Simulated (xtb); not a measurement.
xtb input (GFN2-xTB):

```bash
xtb mol.xyz --gfn 2 --sp --chrg 1 --uhf 0
```
mol.xyz:
```
7

C     -1.16121811    -0.18331432    -0.02340017
Si     0.62903689     0.09747431     0.00115907
H     -1.68556782     0.56423601    -0.62169877
H     -1.41324193    -1.19650419    -0.34225064
H     -1.51267979    -0.07261084     1.01662181
H      1.19698143     1.44308458    -0.15835579
H      1.57530031    -1.00295996     0.22985740
```

Output:

```
-----------------------------------------------------------
     |                   =====================                   |
     |                           x T B                           |
     |                   =====================                   |
     |                         S. Grimme                         |
     |          Mulliken Center for Theoretical Chemistry        |
     |                    University of Bonn                     |
      -----------------------------------------------------------

   xtb is free software: you can redistribute it and/or modify it under
   the terms of the GNU Lesser General Public License as published by
   the Free Software Foundation, either version 3 of the License, or
   (at your option) any later version.

   xtb is distributed in the hope that it will be useful,
   but WITHOUT ANY WARRANTY; without even the implied warranty of
   MERCHANTABILITY or FITNESS FOR A PARTICULAR PURPOSE.  See the
   GNU Lesser General Public License for more details.

   Cite this work as:
   * C. Bannwarth, E. Caldeweyher, S. Ehlert, A. Hansen, P. Pracht,
     J. Seibert, S. Spicher, S. Grimme, WIREs Comput. Mol. Sci., 2020, 11,
     e01493. DOI: 10.1002/wcms.1493

   for GFN2-xTB:
   * C. Bannwarth, S. Ehlert and S. Grimme., J. Chem. Theory Comput., 2019,
     15, 1652-1671. DOI: 10.1021/acs.jctc.8b01176
   for GFN1-xTB:
   * S. Grimme, C. Bannwarth, P. Shushkov, J. Chem. Theory Comput., 2017,
     13, 1989-2009. DOI: 10.1021/acs.jctc.7b00118
   for GFN0-xTB:
   * P. Pracht, E. Caldeweyher, S. Ehlert, S. Grimme, ChemRxiv, 2019, preprint.
     DOI: 10.26434/chemrxiv.8326202.v1
   for GFN-FF:
   * S. Spicher and S. Grimme, Angew. Chem. Int. Ed., 2020, 59, 15665-15673.
     DOI: 10.1002/anie.202004239

   for ALPB and GBSA implicit solvation:
   * S. Ehlert, M. Stahn, S. Spicher, S. Grimme, J. Chem. Theory Comput.,
     2021, 17, 4250-4261. DOI: 10.1021/acs.jctc.1c00471

   for ddCOSMO and CPCM-X implicit solvation:
   * M. Stahn, S. Ehlert, S. Grimme, J. Phys. Chem. A,
     2023, XX, XXXX-XXXX. DOI: 10.1021/acs.jpca.3c04382

   for DFT-D4:
   * E. Caldeweyher, C. Bannwarth and S. Grimme, J. Chem. Phys., 2017,
     147, 034112. DOI: 10.1063/1.4993215
   * E. Caldeweyher, S. Ehlert, A. Hansen, H. Neugebauer, S. Spicher,
     C. Bannwarth and S. Grimme, J. Chem. Phys., 2019, 150, 154122.
     DOI: 10.1063/1.5090222
   * E. Caldeweyher, J.-M. Mewes, S. Ehlert and S. Grimme, Phys. Chem. Chem. Phys.
     2020, 22, 8499-8512. DOI: 10.1039/D0CP00502A

   for sTDA-xTB:
   * S. Grimme and C. Bannwarth, J. Chem. Phys., 2016, 145, 054103.
     DOI: 10.1063/1.4959605

   in the mass-spec context:
   * V. Asgeirsson, C. Bauer and S. Grimme, Chem. Sci., 2017, 8, 4879.
[...]
                  HL-Gap            0.1547134 Eh            4.2100 eV
             Fermi-level           -0.5761017 Eh          -15.6765 eV

 SCC (total)                   0 d,  0 h,  0 min,  0.003 sec
 SCC setup                      ...        0 min,  0.000 sec (  2.103%)
 Dispersion                     ...        0 min,  0.000 sec (  1.022%)
 classical contributions        ...        0 min,  0.000 sec (  0.493%)
 integral evaluation            ...        0 min,  0.000 sec ( 12.527%)
 iterations                     ...        0 min,  0.002 sec ( 60.507%)
 molecular gradient             ...        0 min,  0.001 sec ( 20.790%)
 printout                       ...        0 min,  0.000 sec (  2.252%)

         :::::::::::::::::::::::::::::::::::::::::::::::::::::
         ::                     SUMMARY                     ::
         :::::::::::::::::::::::::::::::::::::::::::::::::::::
         :: total energy              -5.964760751883 Eh    ::
         :: gradient norm              0.042306268158 Eh/a0 ::
         :: HOMO-LUMO gap              4.209966673151 eV    ::
         ::.................................................::
         :: SCC energy                -6.053106916329 Eh    ::
         :: -> isotropic ES            0.119459584829 Eh    ::
         :: -> anisotropic ES         -0.017244355642 Eh    ::
         :: -> anisotropic XC         -0.007844716767 Eh    ::
         :: -> dispersion             -0.001821020373 Eh    ::
         :: repulsion energy           0.088346164446 Eh    ::
         :: add. restraining           0.000000000000 Eh    ::
         :: total charge               1.000000000000 e     ::
         :::::::::::::::::::::::::::::::::::::::::::::::::::::

           -------------------------------------------------
          |                Property Printout                |
           -------------------------------------------------

    * Orbital Energies and Occupations

         #    Occupation            Energy/Eh            Energy/eV
      -------------------------------------------------------------
         1        2.0000           -0.9624399             -26.1893
         2        2.0000           -0.7760208             -21.1166
         3        2.0000           -0.6886471             -18.7390
         4        2.0000           -0.6807471             -18.5241
         5        2.0000           -0.6550767             -17.8255
         6        2.0000           -0.6534584             -17.7815 (HOMO)
         7                         -0.4987450             -13.5715 (LUMO)
         8                         -0.4144977             -11.2791
         9                         -0.3914809             -10.6527
        10                         -0.3783922             -10.2966
        11                         -0.3308161              -9.0020
        12                         -0.2825207              -7.6878
        13                         -0.0200726              -0.5462
        14                         -0.0055059              -0.1498
Note: The following floating-point exceptions are signalling: IEEE_DENORMAL
normal termination of xtb
        15                          0.0386031               1.0504
        16                          0.2817691               7.6673
        17                          0.3741366              10.1808
        18                          0.4637020              12.6180
      -------------------------------------------------------------
                  HL-Gap            0.1547134 Eh            4.2100 eV
             Fermi-level           -0.5761017 Eh          -15.6765 eV

     #   Z          covCN         q      C6AA      α(0)
     1   6 C        3.655    -0.222    25.282     7.219
     2  14 Si       2.718     0.590   170.980    28.717
     3   1 H        0.924     0.166     1.290     1.776
     4   1 H        0.924     0.166     1.290     1.776
     5   1 H        0.923     0.155     1.357     1.821
     6   1 H        0.917     0.073     2.056     2.243
     7   1 H        0.917     0.073     2.056     2.243

 Mol. C6AA /au·bohr⁶  :        578.974655
 Mol. C8AA /au·bohr⁸  :      24813.485625
 Mol. α(0) /au        :         45.795111

Wiberg/Mayer (AO) data.
largest (>0.10) Wiberg bond orders for each atom

 ---------------------------------------------------------------------------
     #   Z sym  total        # sym  WBO       # sym  WBO       # sym  WBO
 ---------------------------------------------------------------------------
     1   6 C    3.978 --     2 Si   1.173     3 H    0.906     4 H    0.906
                             5 H    0.905
     2  14 Si   3.168 --     1 C    1.173     7 H    0.899     6 H    0.899
     3   1 H    0.973 --     1 C    0.906
     4   1 H    0.973 --     1 C    0.906
     5   1 H    0.976 --     1 C    0.905
     6   1 H    0.995 --     2 Si   0.899
     7   1 H    0.995 --     2 Si   0.899
 ---------------------------------------------------------------------------

Topologies differ in total number of bonds
Writing topology from bond orders to xtbtopo.mol

molecular dipole:
                 x           y           z       tot (Debye)
 q only:        0.155       0.027       0.017
   full:        0.336       0.057       0.030       0.869
molecular quadrupole (traceless):
                xx          xy          yy          xz          yz          zz
 q only:        3.551       0.746      -1.068       0.118      -0.193      -2.484
  q+dip:        4.144       0.718      -0.275       0.191      -0.537      -3.869
   full:        2.070       0.538      -1.465      -0.159       0.128      -0.605

           -------------------------------------------------
          | TOTAL ENERGY               -5.964760751883 Eh   |
          | GRADIENT NORM               0.042306268158 Eh/α |
          | HOMO-LUMO GAP               4.209966673151 eV   |
           -------------------------------------------------

------------------------------------------------------------------------
------------------------------------------------------------------------
 total:
 SCF:
```
